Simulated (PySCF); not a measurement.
Isomers of C6H10SSi2, mass 170.004 u with the commonest isotopes. The calculation used PBE0/pcSseg-1 in PySCF (dipole) on a GFN2-xTB geometry, gas phase. One conformer each, none proved a minimum here; rigid rotors.

Problem. Order these by rotational constant C, largest first.
A. `[SiH3:1][S:2][C:3]1=[CH:4][C@@:5]2([SiH3:6])[CH:7]=[CH:8][C@@H:9]12` with Si1–S2–C3–C4 1°
B. `[SH:1][SiH2:2][SiH2:3][c:4]1[cH:5][cH:6][cH:7][cH:8][cH:9]1` with H–S1–Si2–Si3 57°, S1–Si2–Si3–C4 -172°, Si2–Si3–C4–C5 -15°
C. `[CH3:1][C:2](=[S:3])[C:4]1=[CH:5][SiH2:6][CH:7]=[CH:8][SiH2:9]1` with C1–C2–C4–C5 12°, C4–C5–Si6–C7 5°, C5–Si6–C7–C8 -6°, C7–C8–Si9–C4 8°, C2–C4–Si9–C8 174°

Solution. C (508.8 MHz), A (496.6 MHz), B (359.2 MHz).

Problem. Order these by radius of gyration √(Σ m r²/M), smallest first.
A. `[SiH3:1][S:2][C:3]1=[CH:4][C@@:5]2([SiH3:6])[CH:7]=[CH:8][C@@H:9]12` with Si1–S2–C3–C4 1°
B. `[CH3:1][C:2](=[S:3])[C:4]1=[CH:5][SiH2:6][CH:7]=[CH:8][SiH2:9]1` with C1–C2–C4–C5 12°, C4–C5–Si6–C7 5°, C5–Si6–C7–C8 -6°, C7–C8–Si9–C4 8°, C2–C4–Si9–C8 174°
C. `[SH:1][SiH2:2][SiH2:3][c:4]1[cH:5][cH:6][cH:7][cH:8][cH:9]1` with H–S1–Si2–Si3 57°, S1–Si2–Si3–C4 -172°, Si2–Si3–C4–C5 -15°

Solution. B (2.430 Å), A (2.526 Å), C (2.888 Å).

Problem. Order these by rotational constant B, smallest first.
A. `[CH3:1][C:2](=[S:3])[C:4]1=[CH:5][SiH2:6][CH:7]=[CH:8][SiH2:9]1` with C1–C2–C4–C5 12°, C4–C5–Si6–C7 5°, C5–Si6–C7–C8 -6°, C7–C8–Si9–C4 8°, C2–C4–Si9–C8 174°
B. `[SH:1][SiH2:2][SiH2:3][c:4]1[cH:5][cH:6][cH:7][cH:8][cH:9]1` with H–S1–Si2–Si3 57°, S1–Si2–Si3–C4 -172°, Si2–Si3–C4–C5 -15°
C. `[SiH3:1][S:2][C:3]1=[CH:4][C@@:5]2([SiH3:6])[CH:7]=[CH:8][C@@H:9]12` with Si1–S2–C3–C4 1°

Solution. B (396.8 MHz), C (562.1 MHz), A (690.2 MHz).

```json
{"SMILES": "S[SiH2][SiH2]c1ccccc1", "point group": "C1", "Ia (u·Å²)": "154.86", "Ib (u·Å²)": "1273.78", "Ic (u·Å²)": "1406.90", "κ": "-0.97", "μa (D)": "2.57", "μb (D)": "0.14", "μc (D)": "0.70"}
{"SMILES": "CC(=S)C1=C[SiH2]C=C[SiH2]1", "point group": "C1", "Ia (u·Å²)": "282.01", "Ib (u·Å²)": "732.24", "Ic (u·Å²)": "993.21", "κ": "-0.72", "μa (D)": "1.43", "μb (D)": "2.08", "μc (D)": "0.29"}
{"SMILES": "[SiH3]SC1=C[C@@]2([SiH3])C=C[C@@H]12", "point group": "C1", "Ia (u·Å²)": "251.99", "Ib (u·Å²)": "899.02", "Ic (u·Å²)": "1017.75", "κ": "-0.91", "μa (D)": "0.20", "μb (D)": "0.72", "μc (D)": "0.98"}
```

Cost: 3 timed runs behind this (PBE0/pcSseg-1 NMR shielding; inputs of 19 atoms) needed 56 s to 1.9 min of wall time each, on one thread of Arm Neoverse N1 or Arm Neoverse V2. The hosts were shared, so the times are rough.
